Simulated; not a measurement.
Values are calculated unless marked as measured or tabulated.
Md33+, configuration [Xe] 4f14 (the NIST ground configuration). Code: a radial shooting solver on a logarithmic mesh with Libxc functionals. Model: Dirac Kohn-Sham, BLYP, spin-unpolarised, spherical densities, finite nucleus; Fermi nuclear charge, rms radius 5.89 fm (estimated from 0.836 A^(1/3) + 0.57 fm).

Unscreened Slater integrals over Kohn-Sham orbitals (hartree). Large and small components are both included. Empty in this configuration: 5d3/2.

integral,value
"F0(5p3/2,5p3/2)",1.5161
"F2(5p3/2,5p3/2)",0.81241
"F0(5p3/2,5p1/2)",1.5885
"G2(5p3/2,5p1/2)",0.77966
"F0(5p3/2,5s1/2)",1.5987
"G1(5p3/2,5s1/2)",1.0019
"F0(5p3/2,4f7/2)",1.8576
"F2(5p3/2,4f7/2)",0.60558
"G2(5p3/2,4f7/2)",0.17474
"G4(5p3/2,4f7/2)",0.16732
"F0(5p3/2,5d3/2)",1.4913
"F2(5p3/2,5d3/2)",0.79054
"G1(5p3/2,5d3/2)",1.0024
"G3(5p3/2,5d3/2)",0.64274
"F0(5p1/2,5p1/2)",1.6804
"F0(5p1/2,5s1/2)",1.6929
"G1(5p1/2,5s1/2)",1.1644
"F0(5p1/2,4f7/2)",2.0177
"G4(5p1/2,4f7/2)",0.21959
"F0(5p1/2,5d3/2)",1.5594
"G1(5p1/2,5d3/2)",0.96962
"F0(5s1/2,5s1/2)",1.7061
"F0(5s1/2,4f7/2)",2.0399
"G3(5s1/2,4f7/2)",0.23814
"F0(5s1/2,5d3/2)",1.5689
"G2(5s1/2,5d3/2)",0.74781
"F0(4f7/2,4f7/2)",3.0783
"F2(4f7/2,4f7/2)",1.6178
"F4(4f7/2,4f7/2)",1.0523
"F6(4f7/2,4f7/2)",0.76872
"F0(4f7/2,5d3/2)",1.8178
"F2(4f7/2,5d3/2)",0.57415
"G3(4f7/2,5d3/2)",0.17766
"G5(4f7/2,5d3/2)",0.15133
"F0(5d3/2,5d3/2)",1.4687
"F2(5d3/2,5d3/2)",0.77408

Timing: the run behind this took 0.13 s of wall time on one thread (processor not recorded).
